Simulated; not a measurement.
Task: Ionisation of the curium ion Cm2+, [Rn] 5f8, to [Rn] 5f7 as the strength of local exchange is varied. Method: scalar-relativistic Kohn-Sham, Slater X-alpha exchange (alpha = 2/3 is LDA exchange), no correlation, spin-unpolarised, spherical densities, finite nucleus; Fermi nuclear charge, rms radius 5.8153 fm; computed with a radial shooting solver on a logarithmic mesh with Libxc functionals.

| alpha | E(Cm2+) (hartree) | exchange (hartree) | IE (eV) | -e of the level emptied (eV) | <r> of it (bohr) |
|---|---|---|---|---|---|
| 0.565 | -31098.8744 | -409.3920 | 20.177 | 13.711 (5f) | 1.316 |
| 0.598 | -31123.0053 | -433.6571 | 20.859 | 14.302 (5f) | 1.304 |
| 0.667 | -31173.5245 | -484.5181 | 22.331 | 15.590 (5f) | 1.279 |
| 0.861 | -31316.0240 | -628.4205 | 26.778 | 19.570 (5f) | 1.219 |
| 0.959 | -31388.2657 | -701.6179 | 29.188 | 21.765 (5f) | 1.192 |
| x | -31089.3737 | -399.8436 | 19.912 | 13.483 (5f) | 1.321 |

Which alpha was used in the last row?

Result: alpha = 0.552. NIST Atomic Spectra Database: 20.1 +/- 0.4 eV (semi-empirical). The Delta-SCF value meets it near alpha = 0.56. Spin polarisation and multiplet splitting are left out, so open shells lie too high by an amount that depends on their filling. Spin-orbit splitting is averaged out at the scalar-relativistic level.

Beside tabulated values, note that spin-unpolarised runs miss the spin-polarisation part of the exchange energy of open shells, and scalar-relativistic runs lack spin-orbit coupling.

Cost: 12 timed runs behind this took 0.26 to 0.29 s of wall time each (median 0.26 s), on one thread (processor not recorded).
